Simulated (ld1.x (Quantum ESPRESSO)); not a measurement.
## Md PAW: all-electron and pseudo phase curves

ld1.x (Quantum ESPRESSO) 7.5 input, shortened:

```
&input
   title='Md', zed=101., rel=1, dft='BP', iswitch=3,
   config='[Rn] 5f12 6d1 6f-2 7s1.5 7p0'
 /
 &inputp
   pseudotype=3, lpaw=.true., tm=.true., lloc=-1, rcloc=2.15,
   nlcc=.false.,
   which_augfun='BESSEL', rmatch_augfun=1.70
 /
7
6S  1  0   2.00   0.00  1.55  1.65  0.0
7S  2  0   1.50   0.00  1.55  1.65  0.0
6P  2  1   6.00   0.00  2.65  3.05  0.0
7P  3  1   0.00   0.00  2.65  3.05  0.0
6D  3  2   1.00   0.00  2.30  2.55  0.0
6D  3  2   0.00   2.25  2.30  2.55  0.0
6F  4  3  -2.00   0.40  1.90  2.25  0.0
 &test
   configts(1)='6s2 6p6 6d1 7s1.5 7p0'
 /
```

The phase is arctan(r·u′/u) with u = r·R(r), unwrapped; energies in Ry, scanned from -7 to 5 Ry. A pole is an energy at which the radial function vanishes at the test radius. The pseudo phase is shifted by a multiple of π to meet the all-electron one at the reference energy, and phase errors are pseudo minus all-electron; the curves can meet again beyond the range given. Levels narrower than the energy grid can be missing from the lists of poles.

```tsv
channel	radius (bohr)	reference energy (Ry)	poles, all-electron	poles, pseudo	unbroken range about the reference energy with phases within 0.05 rad	phase error 1 Ry above the reference energy (rad)
p	3.29	-0.25	-2.30, 2.30	-2.30, -1.80, 1.77	-1.4 to 0.0	-0.097
d	3.29	-0.33	0.21, 4.63	0.21, 4.68	the whole range	-0.000
f	3.29	0.40	-0.99, 2.74	1.32, 4.62	-0.9 to 0.7	-0.707
```

The ghost test of this file was not conclusive. Its overlap operator is not positive definite in a basis up to 400 Ry (lowest eigenvalue s -0.32, p -0.49), so the file is unfit for use: the generalised eigenproblem breaks down once the basis is large enough, and its test numbers describe a broken file.

Phases in the d channel:

```json
{"E (Ry)": "-7.00", "all-electron": "1.453", "pseudo": "1.453"}
{"E (Ry)": "-6.48", "all-electron": "1.448", "pseudo": "1.448"}
{"E (Ry)": "-5.96", "all-electron": "1.443", "pseudo": "1.443"}
{"E (Ry)": "-5.44", "all-electron": "1.436", "pseudo": "1.436"}
{"E (Ry)": "-4.92", "all-electron": "1.429", "pseudo": "1.429"}
{"E (Ry)": "-4.40", "all-electron": "1.420", "pseudo": "1.420"}
{"E (Ry)": "-3.88", "all-electron": "1.409", "pseudo": "1.409"}
{"E (Ry)": "-3.36", "all-electron": "1.395", "pseudo": "1.395"}
{"E (Ry)": "-2.84", "all-electron": "1.377", "pseudo": "1.377"}
{"E (Ry)": "-2.32", "all-electron": "1.351", "pseudo": "1.351"}
{"E (Ry)": "-1.80", "all-electron": "1.310", "pseudo": "1.310"}
{"E (Ry)": "-1.28", "all-electron": "1.230", "pseudo": "1.230"}
{"E (Ry)": "-0.76", "all-electron": "0.958", "pseudo": "0.957"}
{"E (Ry)": "-0.24", "all-electron": "-1.091", "pseudo": "-1.095"}
{"E (Ry)": "0.28", "all-electron": "-1.598", "pseudo": "-1.599"}
{"E (Ry)": "0.80", "all-electron": "-1.752", "pseudo": "-1.752"}
{"E (Ry)": "1.32", "all-electron": "-1.929", "pseudo": "-1.930"}
{"E (Ry)": "1.84", "all-electron": "-2.468", "pseudo": "-2.472"}
{"E (Ry)": "2.36", "all-electron": "-3.987", "pseudo": "-3.992"}
{"E (Ry)": "2.88", "all-electron": "-4.442", "pseudo": "-4.443"}
{"E (Ry)": "3.40", "all-electron": "-4.581", "pseudo": "-4.581"}
{"E (Ry)": "3.92", "all-electron": "-4.651", "pseudo": "-4.650"}
{"E (Ry)": "4.44", "all-electron": "-4.698", "pseudo": "-4.695"}
{"E (Ry)": "4.96", "all-electron": "-4.736", "pseudo": "-4.731"}
```

The run behind this took 10 s of wall time on one thread (processor not recorded).
